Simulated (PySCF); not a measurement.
Cartesian coordinates (Å):
```xyz
8

Si     2.1370     0.5266     0.7985
Si     0.1127    -0.1157    -0.0253
C     -1.3554     0.2698    -0.9872
C     -1.6623    -0.2817     0.2009
H      2.9068     0.2291    -0.4602
H      2.3739    -0.7296     1.5933
H     -1.9290     0.6389    -1.8270
H     -2.5838    -0.5374     0.7070
```
Charge 0, spin multiplicity 1.

Question: Give the HOMO–LUMO gap, total energy and dipole moment at the level B3LYP-D3(BJ)/def2-TZVP run with PySCF 2.14.0.

Answer: 
- HOMO–LUMO gap = 3.86 eV
- total energy = -17893.64 eV
- dipole moment = 0.570 e·Å
